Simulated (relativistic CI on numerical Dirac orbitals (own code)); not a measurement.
**Electric-dipole transitions in Ds⁷⁵⁺**

Computed by Dirac-Coulomb-Breit CI, KLI orbitals optimised for each configuration, a model potential for QED, unscaled Slater integrals (own radial code, finite nucleus).

Configuration list (outside the closed core [Ar] 3d10): 4s2 4p5, 4s2 4p4 4d, 4s 4p6, 4s2 4p4 4f, 4s 4p5 4d, 4s 4p5 4f, 4s2 4p3 4d 4f, 4s 4p4 4d2, 4p6 4d, 4p6 4f, 4p5 4d2, 4p4 4d3, 4p4 4d2 4f. Double excitations out of closed p, d and f shells are left out; levels of such configurations are missing from the list, as are those of other unlisted configurations, and high levels can miss mixing partners.

| λ vac (Å) | Lower | Upper | A (s⁻¹) | log gf | S velocity/length |
| --- | --- | --- | --- | --- | --- |
| 10.652 | 4s2 4p5 2P°_3/2 [1] | 4s2 4p4 4d 2P_1/2 [64] | 6.24e+13 | 0.33 | 0.93 |
| 10.676 | 4s2 4p5 2P°_3/2 [1] | 4s2 4p4 4d 2P_3/2 [63] | 3.80e+13 | 0.41 | 0.91 |
| 10.698 | 4s2 4p5 2P°_3/2 [1] | 4s2 4p4 4d 2D_5/2 [62] | 3.75e+13 | 0.59 | 0.93 |
| 11.304 | 4s2 4p4 4d 4D_3/2 [2] | 4s 4p5 4d 2P°_1/2 [120] | 2.17e+13 | -0.08 | 1.04 |
| 11.319 | 4s2 4p4 4d 2F_7/2 [7] | 4s 4p5 4d 2F°_7/2 [127] | 9.25e+12 | 0.15 | 1.06 |
| 11.337 | 4s2 4p4 4d 4D_5/2 [3] | 4s 4p5 4d 2D°_3/2 [122] | 2.23e+13 | 0.24 | 1.04 |
| 11.337 | 4s2 4p4 4d 4F_9/2 [8] | 4s 4p5 4d 2F°_7/2 [127] | 2.36e+13 | 0.56 | 1.04 |
| 11.377 | 4s2 4p4 4d 2F_7/2 [5] | 4s 4p5 4d 2F°_5/2 [121] | 3.06e+13 | 0.55 | 1.04 |
| 11.489 | 4s2 4p4 4d 2D_5/2 [12] | 4s 4p5 4d 2P°_3/2 [130] | 2.95e+13 | 0.37 | 1.05 |
| 11.501 | 4s2 4p4 4d 2D_5/2 [10] | 4s 4p5 4d 2D°_5/2 [128] | 2.56e+13 | 0.48 | 1.07 |
| 11.531 | 4s2 4p4 4d 2D_3/2 [6] | 4s 4p5 4d 2D°_3/2 [122] | 1.91e+13 | 0.18 | 1.08 |
| 11.551 | 4s2 4p4 4d 2F_7/2 [7] | 4s 4p5 4d 4D°_7/2 [125] | 7.46e+12 | 0.08 | 1.06 |
| 11.554 | 4s2 4p4 4d 2D_3/2 [6] | 4s 4p5 4d 2F°_5/2 [121] | 1.22e+13 | 0.17 | 1.07 |
| 11.594 | 4s2 4p4 4d 2F_7/2 [7] | 4s 4p5 4d 2D°_5/2 [124] | 1.78e+13 | 0.33 | 1.07 |
| 11.640 | 4s2 4p4 4d 4D_5/2 [3] | 4s 4p5 4d 4D°_5/2 [118] | 1.45e+13 | 0.25 | 1.05 |
| 11.643 | 4s2 4p4 4d 2F_7/2 [5] | 4s 4p5 4d 2F°_7/2 [119] | 1.72e+13 | 0.45 | 1.08 |
| 11.723 | 4s2 4p5 2P°_3/2 [1] | 4s 4p6 2S_1/2 [27] | 1.87e+13 | -0.11 | 1.05 |
| 11.752 | 4s2 4p4 4d 4F_9/2 [8] | 4s 4p5 4d 4F°_9/2 [123] | 1.59e+13 | 0.52 | 1.09 |
| 11.774 | 4s2 4p4 4d 2D_5/2 [12] | 4s 4p5 4d 2F°_7/2 [127] | 9.61e+12 | 0.20 | 1.11 |
| 25.139 | 4s2 4p4 4d 4D_5/2 [3] | 4s2 4p4 4f 4F°_7/2 [16] | 1.32e+12 | 0.00 | 1.17 |
| 25.172 | 4s2 4p4 4d 2F_7/2 [5] | 4s2 4p4 4f 2G°_9/2 [17] | 1.79e+12 | 0.23 | 1.20 |
| 25.861 | 4s2 4p4 4f 2F°_7/2 [22] | 4s2 4p3 4d 4f 2G_9/2 [109] | 2.64e+12 | 0.42 | 0.77 |
| 25.895 | 4s2 4p5 2P°_3/2 [1] | 4s2 4p4 4d 2D_5/2 [12] | 4.69e+12 | 0.45 | 0.85 |
| 25.928 | 4s2 4p4 4f 2G°_9/2 [17] | 4s2 4p3 4d 4f 2H_11/2 [81] | 3.86e+12 | 0.67 | 0.80 |
| 25.993 | 4s2 4p4 4f 2G°_9/2 [19] | 4s2 4p3 4d 4f 4G_11/2 [103] | 1.80e+12 | 0.34 | 0.81 |
| 26.230 | 4s2 4p4 4f 4G°_11/2 [20] | 4s2 4p3 4d 4f 4H_13/2 [102] | 3.11e+12 | 0.65 | 0.81 |
| 26.234 | 4s2 4p4 4f 4F°_7/2 [16] | 4s2 4p3 4d 4f 2G_9/2 [78] | 3.04e+12 | 0.50 | 0.81 |
| 26.248 | 4s2 4p5 2P°_3/2 [1] | 4s2 4p4 4d 2P_3/2 [11] | 3.38e+12 | 0.15 | 0.77 |
| 31.681 | 4s2 4p4 4d 2F_7/2 [7] | 4s2 4p4 4f 2G°_9/2 [19] | 8.41e+11 | 0.10 | 1.19 |
| 31.716 | 4s2 4p4 4d 4F_9/2 [8] | 4s2 4p4 4f 4G°_11/2 [20] | 9.82e+11 | 0.25 | 1.23 |

Terms are leading LS components. Brackets give the number of a level in order of energy, since labels repeat. The list gives strong lines, with weight on those to low levels, among the lowest 200 of 2132 levels, so that lines to higher ones, which can be the strongest, are missing. Levels whose partners in the same complex of configurations lie outside the list can be far off, and so can their lines. Rates are taken at the computed energies, electric ones in the length gauge. A velocity-to-length ratio far from 1 marks an uncertain rate.

At this charge energies of transitions that change n are usually good to better than 1 %, and those within a shell (Δn = 0) to a few per cent.

LS names give the leading component of a level, which can be under half, so a name can repeat, a term be missing and a line seem to break the LS rules.

Timing: the run behind this took 2.3 s on one thread of Arm Neoverse N1. The host was shared, so the time is rough.
